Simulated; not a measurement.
All-electron atom: the hassium ion Hs3+ in [Rn] 5f14 6d4 7s1.

Calculated with a radial shooting solver on a logarithmic mesh with Libxc functionals: scalar-relativistic Kohn-Sham, Slater X-alpha with alpha = 0.716, spin-unpolarised, spherical densities, point nucleus.

Energy parts (eV):
total: -1160182.03
kinetic: 1509479.09
electron-nucleus: -3066532.23
Hartree: 414563.82
exchange: -17692.71

Orbitals (lengths in bohr, moments of r in powers of bohr; r(max) is where P^2 peaks):
[
 {"orbital": "1s", "occ.": "2", "eigenvalue (eV)": "-175168.5", "<r^4>": "7.702e-08", "<r^2>": "0.0001581", "r(max)": "0.005748", "<1/r>": "173.8"},
 {"orbital": "2s", "occ.": "2", "eigenvalue (eV)": "-35072.31", "<r^4>": "9.625e-06", "<r^2>": "0.002313", "r(max)": "0.03663", "<1/r>": "40.91"},
 {"orbital": "2p", "occ.": "6", "eigenvalue (eV)": "-26879.32", "<r^4>": "0.00001107", "<r^2>": "0.002340", "r(max)": "0.03347", "<1/r>": "29.85"},
 {"orbital": "3s", "occ.": "2", "eigenvalue (eV)": "-9320.493", "<r^4>": "0.0003418", "<r^2>": "0.01500", "r(max)": "0.1055", "<1/r>": "14.65"},
 {"orbital": "3p", "occ.": "6", "eigenvalue (eV)": "-7126.081", "<r^4>": "0.0004868", "<r^2>": "0.01763", "r(max)": "0.1133", "<1/r>": "11.66"},
 {"orbital": "3d", "occ.": "10", "eigenvalue (eV)": "-5720.640", "<r^4>": "0.0003882", "<r^2>": "0.01497", "r(max)": "0.09354", "<1/r>": "10.56"},
 {"orbital": "4s", "occ.": "2", "eigenvalue (eV)": "-2624.907", "<r^4>": "0.006446", "<r^2>": "0.06727", "r(max)": "0.2340", "<1/r>": "6.406"},
 {"orbital": "4p", "occ.": "6", "eigenvalue (eV)": "-1915.067", "<r^4>": "0.01018", "<r^2>": "0.08394", "r(max)": "0.2597", "<1/r>": "5.270"},
 {"orbital": "4d", "occ.": "10", "eigenvalue (eV)": "-1379.787", "<r^4>": "0.01238", "<r^2>": "0.09046", "r(max)": "0.2622", "<1/r>": "4.730"},
 {"orbital": "4f", "occ.": "14", "eigenvalue (eV)": "-867.2238", "<r^4>": "0.01157", "<r^2>": "0.08269", "r(max)": "0.2216", "<1/r>": "4.381"},
 {"orbital": "5s", "occ.": "2", "eigenvalue (eV)": "-675.7648", "<r^4>": "0.09626", "<r^2>": "0.2633", "r(max)": "0.4686", "<1/r>": "3.016"},
 {"orbital": "5p", "occ.": "6", "eigenvalue (eV)": "-442.0209", "<r^4>": "0.1741", "<r^2>": "0.3512", "r(max)": "0.5341", "<1/r>": "2.483"},
 {"orbital": "5d", "occ.": "10", "eigenvalue (eV)": "-250.6336", "<r^4>": "0.3101", "<r^2>": "0.4583", "r(max)": "0.5896", "<1/r>": "2.109"},
 {"orbital": "5f", "occ.": "14", "eigenvalue (eV)": "-75.0914", "<r^4>": "0.9722", "<r^2>": "0.7449", "r(max)": "0.6684", "<1/r>": "1.636"},
 {"orbital": "6s", "occ.": "2", "eigenvalue (eV)": "-137.7029", "<r^4>": "1.872", "<r^2>": "1.152", "r(max)": "0.9474", "<1/r>": "1.333"},
 {"orbital": "6p", "occ.": "6", "eigenvalue (eV)": "-78.4041", "<r^4>": "4.820", "<r^2>": "1.821", "r(max)": "1.154", "<1/r>": "1.024"},
 {"orbital": "6d", "occ.": "4", "eigenvalue (eV)": "-33.7115", "<r^4>": "21.38", "<r^2>": "3.687", "r(max)": "1.527", "<1/r>": "0.7063"},
 {"orbital": "7s", "occ.": "1", "eigenvalue (eV)": "-33.2579", "<r^4>": "54.16", "<r^2>": "6.191", "r(max)": "2.154", "<1/r>": "0.5383"}
]

The highest occupied level is 7s at -33.258 eV. The density falls to 0.001 e/bohr^3 at r = 3.76 bohr. For comparison, the ionisation energy in NIST's Atomic Spectra Database is 37.7 eV (semi-empirical). In exact Kohn-Sham theory the highest level is minus the ionisation energy, but local and semilocal functionals leave it too shallow, through self-interaction and a potential that decays too fast; potentials with the right tail come closer. Summed over all electrons, <r^2> = 54.82 bohr^2, which gives a Langevin (diamagnetic) susceptibility term of -43.4 x 10^-6 cm^3/mol.

Beside tabulated values, note that spin-unpolarised runs miss the spin-polarisation part of the exchange energy of open shells, and scalar-relativistic runs lack spin-orbit coupling.

Run time: the calculation behind this needed 0.2 s (wall time) on one thread (processor not recorded).
